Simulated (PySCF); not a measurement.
Al(H)2(Me)(PH3) (CH8AlP), SMILES P.[CH3][AlH2] (of its parts, which are bonded in the computed structure), neutral, multiplicity 1.

Geometry optimised at B3LYP-D3(BJ)/def2-SVP.

All values below come from C-PCM-M06-2X/def2-SVP (PySCF 2.14.0).

The values are the electrostatic part of the solvation free energy, E(continuum) − E(gas) at the gas-phase geometry, in a cavity of scaled van der Waals radii (PySCF's table); cavitation and dispersion terms are not included. A continuum can't describe solvent molecules that bind to the metal. In vacuum the orbital gap is 9.42 eV. The dipole moment in vacuum is 4.18 D.

```json
[
 {"solvent": "water", "ε": "78.36", "ΔG(elec) (kcal/mol)": "-7.4", "dipole (D)": "5.32", "gap (eV)": "9.95"},
 {"solvent": "toluene", "ε": "2.37", "ΔG(elec) (kcal/mol)": "-4.0", "dipole (D)": "4.78", "gap (eV)": "9.77"},
 {"solvent": "ethanol", "ε": "24.85", "ΔG(elec) (kcal/mol)": "-7.2", "dipole (D)": "5.28", "gap (eV)": "9.94"}
]
```
